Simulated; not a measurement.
Ideal-gas functions of CH5AlOSe, SMILES `[AlH2][O]C[SeH]` at 500 K and 1 bar, from a frequency run at PBE0-D4/def2-TZVP.

Molar mass 138.99 g/mol, point group C1 (symmetry number 1), electronic degeneracy 1, moments of inertia 78.792, 203.062, 265.29 u Å². Harmonic wavenumbers (cm⁻¹, unscaled): 98, 182, 286, 306, 465, 503, 543, 628, 650, 702, 770, 957, 1175, 1229, 1292, 1504, 1916, 1930, 2439, 3024, 3094.

Use S(trans) = R[1.5 ln M + 2.5 ln T − 1.1517]; rotational temperatures θ = 24.2544 K / I; S(rot) = R[ln(√π/σ · √(T³/θAθBθC)) + 1.5]; for each mode x = 1.438777 ν̃/T, S = R[x/(eˣ − 1) − ln(1 − e⁻ˣ)] and H = RT x/(eˣ − 1); 1 cm⁻¹ = 0.0119627 kJ/mol; R = 8.31446 J/(mol·K).

**Question.** By hand: the entropy, in J/(mol·K).

**Answer.** Translation 181.1. Rotation: θ = 0.3078, 0.1194, 0.0914 K, giving 118.4. Vibration, mode by mode: 18.87, 13.79, 10.17, 9.64, 6.49, 5.93, 5.40, 4.44, 4.22, 3.75, 3.22, 2.10, 1.28, 1.13, 0.97, 0.59, 0.22, 0.21, 0.06, 0.01, 0.01, in all 92.5. Electronic 0.0. Sum 392.0 J/(mol·K).

**Question.** By hand: H − E and G − E in kJ/mol, counted from the electronic energy.

**Answer.** Zero-point energy ½ × 23693 × 0.0119627 = 141.7; thermal vibration 25.4; translation, rotation and pV give 4 RT = 16.6. H − E = 183.7 kJ/mol, and G − E = 183.7 − 500 × 392.0/1000 = -12.3 kJ/mol.

Vibration gives 24 % of the entropy, 18.9 J/(mol·K) of it from the mode under 150 cm⁻¹: soft modes count most, and the harmonic formula is weakest for them. The sum counts one conformer and one mirror image; others add a mixing term.

Wall-clock times of runs on this molecule (9 atoms): PBE0-D4/def2-TZVP relaxation, 31 s; PBE0-D4/def2-TZVP vibrational analysis, 2 min. They ran on 4 threads of Intel Xeon Platinum 8259CL. The hosts were shared, so the times are rough. The program was a development build.
